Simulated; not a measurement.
Ho III, configuration [Kr] 4d10 4f11 5s1.75 5p6 5f0.25 (fractional occupations, a model configuration).

Method: Dirac Kohn-Sham, AM05, spin-unpolarised, spherical densities, point nucleus; open shells are shared between the two j in proportion to 2j + 1; computed with a radial shooting solver on a logarithmic mesh with Libxc functionals.

Energy parts (eV):
part                      energy
total                 -343392.63
kinetic                377823.65
electron-nucleus      -847386.97
Hartree                133341.88
exchange-correlation    -7171.18

Orbitals (lengths in bohr, moments of r in powers of bohr):
orbital      occ.  eigenvalue (eV)      <r>      <r^2>   <1/r>       <r^4>
1s1/2           2        -55406.75  0.02075  0.0005887   76.03   9.271e-07
2s1/2           2        -9277.640  0.08758   0.009118   18.25   0.0001443
2p1/2           2        -8832.397  0.07293   0.006586   18.22  0.00008854
2p3/2           4        -7976.559  0.08009   0.007809   15.88   0.0001196
3s1/2           2        -2084.362   0.2296    0.06038   6.669    0.005513
3p1/2           2        -1889.507   0.2193    0.05595   6.587    0.004961
3p3/2           4        -1710.778   0.2328    0.06285   5.989    0.006209
3d3/2           4        -1376.331   0.2054    0.04964   5.875    0.004391
3d5/2           6        -1337.244   0.2096    0.05156   5.728    0.004706
4s1/2           2        -424.5494   0.5191     0.3045   2.792      0.1352
4p1/2           2        -347.2427   0.5288     0.3186   2.684      0.1523
4p3/2           4        -307.0364   0.5601     0.3572   2.476      0.1915
4d3/2           4        -179.7183   0.5906     0.4054   2.255      0.2691
4d5/2           6        -172.4258   0.6017     0.4207   2.204      0.2901
5s1/2        1.75         -67.1238    1.272      1.821   1.049       4.937
5p1/2           2         -46.1100    1.427      2.312  0.9236       8.293
5p3/2           4         -40.9259    1.529      2.653  0.8521       10.93
4f5/2     4.71429         -20.4462   0.8241     0.9114   1.625       2.542
4f7/2     6.28571         -19.4582   0.8409     0.9541   1.599       2.838
5f5/2    0.107143          -4.9794    7.068      55.43  0.1640        4449
5f7/2    0.142857          -4.9746    7.080      55.61  0.1641        4474

The highest occupied level is 5f7/2 at -4.975 eV. The density falls to 0.001 e/bohr^3 at r = 3.35 bohr. Summed over all electrons, <r^2> = 50.48 bohr^2, which gives a Langevin (diamagnetic) susceptibility term of -40 x 10^-6 cm^3/mol.

The run behind this took 0.26 s of wall time on one thread (processor not recorded).
